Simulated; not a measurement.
Geometry (Å), basis def2-QZVPP:
```xyz
13

C      1.50493    -0.60467    -0.07475
C      1.44770     0.91751     0.24037
C     -0.06471     0.62140     0.42476
C      0.12961    -0.71402     0.12317
C     -1.31589    -0.96191    -0.30455
C     -1.48805     0.61285    -0.15319
H      2.28835    -1.23843    -0.46748
H      1.68142     1.54341    -0.62462
H      1.99300     1.29272     1.10854
H     -1.45236    -1.34467    -1.31582
H     -1.91659    -1.55343     0.38586
H     -1.58365     1.11280    -1.12020
H     -2.29167     0.96061     0.49888
```

Output of a run of the program:

```
WARN dft: RAYON_NUM_THREADS=12 ignored (pool sized by the plan → 12); use --threads N
Functional definition: PBE0
integrals: 0.82 GiB planned
1464 factors; their error is unknown
0.80 GiB of the device are held for the grids
4.12 GiB of device memory are held for the factors and their scratch space
mean field: 6.95 GiB planned
mean field evaluation 1: about -6314.5524 eV, gradient 4.9e1 eV
mean field evaluation 2: about -6305.3066 eV, gradient 6.5e1 eV
mean field evaluation 4: about -6325.8443 eV, gradient 5.9e0 eV
mean field evaluation 8: about -6326.0126 eV, gradient 2.5e-1 eV
mean field evaluation 16: about -6326.0066 eV, gradient 1.6e-2 eV
mean field -6326.00663668 eV, -232.4764559765 hartree, gradient 7.2e-5 eV, S^2 0.793464; 0 other end points of the search recorded, 0 dependent functions left out
reference -6326.00667978 eV, -232.4764575605 hartree; 22, 21 occupied and 530, 531 virtual orbitals, 1464 factors
Total energy: -6326.00667978 eV, -232.4764575605 hartree
```

Write an input that produces this run.

This is not unique; one that fits is 
```yaml
crystal:
  periodic: [false, false, false]
  atoms:
    - {symbol: C, position_ang: [1.50492706, -0.60466710, -0.07475432]}
    - {symbol: C, position_ang: [1.44770015, 0.91750541, 0.24036628]}
    - {symbol: C, position_ang: [-0.06470589, 0.62140119, 0.42475711]}
    - {symbol: C, position_ang: [0.12960980, -0.71401574, 0.12316742]}
    - {symbol: C, position_ang: [-1.31589384, -0.96191009, -0.30454618]}
    - {symbol: C, position_ang: [-1.48805331, 0.61285143, -0.15318532]}
    - {symbol: H, position_ang: [2.28835060, -1.23843322, -0.46748317]}
    - {symbol: H, position_ang: [1.68142096, 1.54341397, -0.62461506]}
    - {symbol: H, position_ang: [1.99299505, 1.29271556, 1.10854041]}
    - {symbol: H, position_ang: [-1.45236276, -1.34466810, -1.31581685]}
    - {symbol: H, position_ang: [-1.91659155, -1.55342644, 0.38585634]}
    - {symbol: H, position_ang: [-1.58364837, 1.11280011, -1.12019523]}
    - {symbol: H, position_ang: [-2.29166764, 0.96060734, 0.49888356]}
basis:
  gaussian:
    orbitals: def2-QZVPP.json
hamiltonian:
  xc: {name: PBE0}
magnetization: {spin_polarized: true, initial_magnetization: 1}
``` A basis named .json is the Basis Set Exchange file of that set.

Keys are those of the program.
